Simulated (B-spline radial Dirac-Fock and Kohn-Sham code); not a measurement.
# Widths and yields of inner-shell holes in Hg⁺

System: Hg⁺ in the configuration [Xe] 4f14 5d10 6s1, inside a Watson sphere of charge -1 and radius 1.8 Å (a model of the Madelung potential; inside it an electron's potential energy is raised by 8.0 eV).

Input of the calculation (task.json; shells as n, l, electrons):

```json
{"items": [{
  "Z": 80,
  "q": 1,
  "cfg": [[1, 0, 2], [2, 0, 2], [2, 1, 6], [3, 0, 2], [3, 1, 6], [3, 2, 10], [4, 0, 2], [4, 1, 6], [4, 2, 10], [4, 3, 14], [5, 0, 2], [5, 1, 6], [5, 2, 10], [6, 0, 1]],
  "A": 202,
  "rrms": 5.4648,
  "watson": [-1, 1.8],
  "do": ["binding", "quiet", "decay"],
  "holes": ["K", "L1", "L2", "L3", "M1", "M2", "M3", "M4", "M5", "N1", "N2", "N3", "N4", "N5", "N6", "N7"]
}]}
```

Command: `python xray_run.py task.json out`

Method: a relativistic independent-particle model: LDA orbitals of the hole state, radiative multipoles to third order, Auger rates from the Coulomb interaction with a continuum orbital, Dirac-Fock energies. Computed with a radial finite-basis atomic code.

Partial widths are in eV. Coster-Kronig decay leaves a hole in the same principal shell; its rates are the weakest part of the model, often 1.5 to 2.5 times too large and more for N holes. Holes without an open Auger channel, or with an unreliable SCF state, are not listed.

```
hole  radiative  Auger  Coster-Kronig  total  fluorescence yield  lifetime (fs)
   K       51.4   1.69              0   53.1               0.968         0.0124
  L1       1.20   2.02           10.9   14.2              0.0850         0.0465
  L2       2.08   2.93          0.747   5.76               0.362          0.114
  L3       1.83   3.90              0   5.73               0.320          0.115
  M1     0.0469   1.23           17.0   18.3             0.00257         0.0360
  M2     0.0520   1.34           12.2   13.6             0.00382         0.0484
  M3     0.0555   1.70           8.62   10.4             0.00535         0.0635
  M4     0.0684   2.29          0.123   2.48              0.0276          0.266
  M5     0.0644   2.40              0   2.47              0.0261          0.267
  N1    0.00180  0.198           14.6   14.8            0.000121         0.0445
  N2    0.00282  0.208           12.8   13.0            0.000216         0.0506
  N3    0.00183  0.227           8.83   9.06            0.000202         0.0726
  N4    0.00194  0.325           7.38   7.71            0.000252         0.0854
  N5    0.00166  0.364           6.81   7.17            0.000231         0.0918
  N6   1.22e-05  0.290              0  0.290            4.21e-05           2.27
  N7   1.10e-05  0.292              0  0.292            3.77e-05           2.25
```
